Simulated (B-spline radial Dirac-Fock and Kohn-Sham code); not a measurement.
## The Fm atom: differential elastic cross section for electrons at 6.14 keV

Calculated with a B-spline atomic structure program, using relativistic (Dirac) partial waves in the static field of the Dirac-Fock atom with Furness-McCarthy exchange, without polarisation or absorption potentials.

| θ (°) | dσ/dΩ (Å²/sr) | Sherman function |
| --- | --- | --- |
| 0 | 128 | 0.000 |
| 0.5 | 120 | 0.000 |
| 1 | 98.6 | 0.000 |
| 2 | 55.0 | 0.000 |
| 4 | 17.7 | 0.000 |
| 8 | 3.09 | 0.001 |
| 12 | 0.938 | 0.000 |
| 16 | 0.425 | -0.006 |
| 24 | 0.142 | -0.013 |
| 32 | 0.0633 | 0.016 |
| 45 | 0.0243 | 0.074 |
| 60 | 0.0110 | -0.098 |
| 75 | 0.00835 | -0.172 |
| 90 | 0.00730 | 0.089 |
| 105 | 0.00445 | 0.385 |
| 120 | 0.00196 | 0.231 |
| 135 | 0.00420 | -0.400 |
| 150 | 0.0123 | -0.224 |
| 165 | 0.0217 | -0.092 |
| 180 | 0.0259 | 0.000 |

The total elastic cross section is 1.42 Å², the first transport cross section 0.116 Å² and the second, weighted with (3/2) sin²θ, 0.148 Å². The mean deflection is ⟨1 − cos θ⟩ = 0.0814, and 2.9 % of the collisions scatter beyond 90°.

On this grid of angles the cross section has a minimum near 120°.

Phase shifts modulo π (rad) for κ = −1 to −5: -0.219, 0.823, -0.768, 1.075, 0.094.
